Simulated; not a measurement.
Reaction (ligand exchange at the In–N bond): `C[O][In]([NH2])[F]` + H₂S → `C[O][In]([F])[SH]` + NH₃

Program: an electronic-structure code. Geometries: PBE0-D4/def2-TZVP. ΔE: electronic, gas phase. CCSD(T)/CBS is the MP2 limit (def2-TZVPP, def2-QZVPP) plus CCSD(T) − MP2 in def2-TZVPP, frozen cores. This one scheme is used for every species. DFT in def2-TZVPP. B3LYP here is the variant with VWN-RPA as its local correlation; programs differ in this. Elements past krypton have def2 core potentials. For In outer-core shells are correlated without core-valence functions, which leaves a few kJ/mol of doubt a bond. One conformer a species, not always the lowest.

```
level  ΔE (eV)
  PBE    -0.86
B3LYP    -0.84
```

**Question.** What does CCSD(T)/CBS give? (An estimate is asked.)

**Answer.** The program gave: -0.82 eV. The listed levels differ from it by -0.04, -0.02 eV.

Largest T1 diagnostic among the species: 0.016.

In def2-TZVPP, CCSD(T) changes the Hartree–Fock value by +0.09 eV (the triples alone add +0.00 eV) and MP2 changes it by +0.07 eV. Leaving LDA and LC-ωPBE aside and taking each functional with its dispersion term where it has one, the values, not all of them listed here, spread over 0.09 eV, from r2SCAN0-D4 to CAM-B3LYP-D4. From BLYP to BHLYP (50 % exact exchange), in def2-TZVPP and without D4, ΔE moves by −0.06 eV.

CCSD(T)/CBS has its own doubt, a few kJ/mol and more with outer-core shells, so smaller differences from it don't rank the levels.

Wall-clock times of runs on species here (3 to 10 atoms): PBE0-D4/def2-TZVPP single point (4 runs), 0.25 to 3.8 s each on 2 to 4 threads; PBE0-D4/def2-TZVP vibrational analysis (4 runs), 2.9 s to 2 min each on 2 to 4 threads, plus one NVIDIA H100 GPU for one of the runs. They ran on AMD EPYC 7R13 or Intel Xeon at 2.8 GHz (where recorded). Some hosts and some GPUs were shared with other jobs. The program was a development build.
